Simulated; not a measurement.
Consider the substitution at a C–Ge bond: `[CH3][GeH]([SH])[Cl]` + `[NH]=[Ta]([NH2])([NH2])[NH2]` → `C[N]=[Ta]([NH2])([NH2])[NH2]` + `[SH][GeH2][Cl]`.

Gas-phase electronic energies from the program, PBE0-D4/def2-TZVP geometries. CBS: MP2 limit from def2 TZ/QZ plus the TZ coupled-cluster correction, frozen cores. Functionals use def2-TZVPP. def2 core potentials past Kr. For Ge, Ta outer-core shells are correlated without core-valence functions, which leaves a few kJ/mol of doubt a bond. Scalar relativity is left out up to krypton. Each species was taken in one conformer, which may not be the lowest.

Problem. Is it downhill or uphill in electronic energy at CCSD(T)/CBS, and by how much? (Best estimate.)

Solution. The program gave: Uphill: ΔE = +64.9 kJ/mol.

Problem. What do these levels give: ωB97M-V, B2PLYP, r2SCAN, PBE0, SCS-MP2/def2-TZVPP, SCS-MP2/def2-QZVPP? (An estimate is asked.)

Solution. The calculation gave: ωB97M-V 64.8, B2PLYP 57.1, r2SCAN 61.0, PBE0 56.8, SCS-MP2/def2-TZVPP 58.2, SCS-MP2/def2-QZVPP 59.6 kJ/mol.

Largest T1 diagnostic among the species: 0.018.

The D4 term adds +3.0 kJ/mol with B3LYP and +1.5 kJ/mol with PBE0; it sums over pairs of atoms, weighted by their polarisabilities, and B3LYP, whose exchange is more repulsive, gets the larger term. In def2-TZVPP, CCSD(T) changes the Hartree–Fock value by +4.9 kJ/mol (the triples alone add −0.3 kJ/mol) and MP2 changes it by +4.2 kJ/mol.

B3LYP here is the variant with VWN-RPA as its local correlation; programs differ in this.

Wall times of runs on species here (6 to 15 atoms): PBE0-D4/def2-TZVPP single point (4 runs), 2.8 to 12 s each on 2 threads, plus one NVIDIA H100 GPU for 2 of the runs; PBE0-D4/def2-TZVP vibrational analysis (3 runs), 33 s to 2.3 min each on 2 threads, plus one NVIDIA H100 GPU for 2 of the runs. The processor was AMD EPYC 7R13 (where recorded). Some hosts and some GPUs were shared with other jobs. The program was a development build.
